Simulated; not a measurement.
## Interaction energy ladder

The pair of BF4⁻ (SMILES F[B-](F)(F)F, atoms 1–5) and CHF3 (SMILES FC(F)F, atoms 6–10), both closed shells, in one local arrangement (a lower one may exist), relaxed at PBE0-D4/def2-TZVPD:

```tsv
atom	x (Å)	y (Å)	z (Å)
F1	0.9735	0.6634	-1.0643
B2	-0.0170	0.1459	-1.9292
F3	-0.9944	-0.4898	-1.1285
F4	-0.6051	1.1879	-2.6485
F5	0.5554	-0.7840	-2.7988
F6	0.8065	-1.1542	2.2073
C7	0.0142	-0.1374	1.8357
F8	-1.1971	-0.3628	2.3670
F9	0.4978	0.9745	2.4089
H10	-0.0337	-0.0435	0.7503
```

Basis: def2-TZVPPD, with def2-QZVPPD for the basis limit; cores frozen in the correlated methods. Extrapolation: Hartree–Fock as exp(−7.88 √X), correlation as X^−2.97. Interaction energies count from these two fragments, frozen as in the pair, with the counterpoise correction; negative means bound.

Problem. What is the interaction energy by CCSD(T) at an estimated basis limit (MP2 extrapolated from triple and quadruple zeta, plus CCSD(T) − MP2 in triple zeta)? (To be estimated.)

Solution. By the calculation: -12.58 kcal/mol. Hartree–Fock alone gives -11.16 kcal/mol at the basis limit. It counts from the two fragments frozen as in the pair.

The same quantity by other methods in triple zeta, and each one's difference from that estimate:
```tsv
method	E_int (kcal/mol)	difference
PBE-D4	-11.91	0.67
revPBE-D4	-11.04	1.54
BLYP-D4	-11.63	0.95
r2SCAN-D4	-12.28	0.30
B97M-V	-12.21	0.37
PBE0-D4	-12.37	0.21
HSE06-D4	-12.34	0.24
wB97M-V	-12.50	0.08
B2PLYP	-11.54	1.04
HF	-11.13	1.45
MP2	-11.85	0.73
CCSD	-11.95	0.63
CCSD(T)	-12.09	0.49
```
Differences are method less estimate.

Energy to bend the free fragments (PBE0-D4 minima) into their shapes in the pair, CCSD(T)/def2-TZVPPD: BF4⁻ 0.17 kcal/mol; CHF3 0.28 kcal/mol. This must be added to the interaction energy to get the binding energy from relaxed fragments.

Basis-set superposition shift (counterpoise-corrected less uncorrected): CCSD(T) 1.01; MP2 0.95; HF 0.11; PBE0-D4 0.12; wB97M-V 0.10 kcal/mol.

No T1 diagnostic of these runs exceeds 0.013.

For scale, one of the runs: CCSD(T)/def2-TZVPPD, 371 basis functions (an equivalent command: `dft run in.yaml --threads 2 --backend cuda`). Time: 32 s of wall clock on 2 CPU threads and a share of one NVIDIA H100; the host was shared. Peak host memory: 1.7 GiB.
